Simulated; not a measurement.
Ag(pzH)I (C₃H₄AgIN₂), relaxed as a singlet with RKS PBE-D4/def2-SVP, starting from the GFN2-xTB geometry. Force threshold 0.02 eV/Å.

In the def2 sets Ag, I take a core potential; there is no spin–orbit coupling. Another isomer (singlet) lies 0.19 eV lower at PBE0-D4/def2-TZVP; other spin states weren't run for this one.

Start:

```xyz
11

Ag    1.319    1.828    1.529
C     0.102   -0.961    0.565
C    -0.633   -1.598   -0.438
C    -0.925   -0.606   -1.346
I     2.519    3.686    2.856
N     0.248    0.323    0.287
N    -0.378    0.526   -0.872
H     0.521   -1.382    1.458
H    -0.908   -2.630   -0.485
H    -1.467   -0.631   -2.268
H    -0.400    1.445   -1.287
```

| step | energy (eV) | largest force component (eV/Å) | SCF passes |
| --- | --- | --- | --- |
| 1 | -18245.9653 | 1.780 | 20 |
| 2 | -18246.0639 | 0.733 | 22 |
| 3 | -18246.0750 | 0.115 | 22 |
| 4 | -18246.0754 | 0.041 | 23 |
| 5 | -18246.0759 | 0.037 | 23 |
| 6 | -18246.0761 | 0.026 | 23 |
| 7 | -18246.0761 | 0.005 | 23 |

Force components are those of the run's own axes.

End:

```xyz
11

Ag    1.2809    1.8302    1.4634
C     0.1044   -1.0062    0.5899
C    -0.6400   -1.6129   -0.4457
C    -0.9151   -0.5815   -1.3418
I     2.4705    3.7121    2.7525
N     0.2734    0.3059    0.3450
N    -0.3503    0.5412   -0.8267
H     0.5263   -1.4497    1.4989
H    -0.9381   -2.6620   -0.5311
H    -1.4614   -0.5636   -2.2910
H    -0.3506    1.4865   -1.2135
```

By distances, no bond broke or formed. The bond that changes most is Ag1–N6, from 2.23 to 2.14 Å (atoms count from 1).

No frequencies were taken in this run, so the end may be a saddle point.

Hardware: 4 threads of Intel Xeon 6975P-C on a shared host. Wall time 6.5 s.
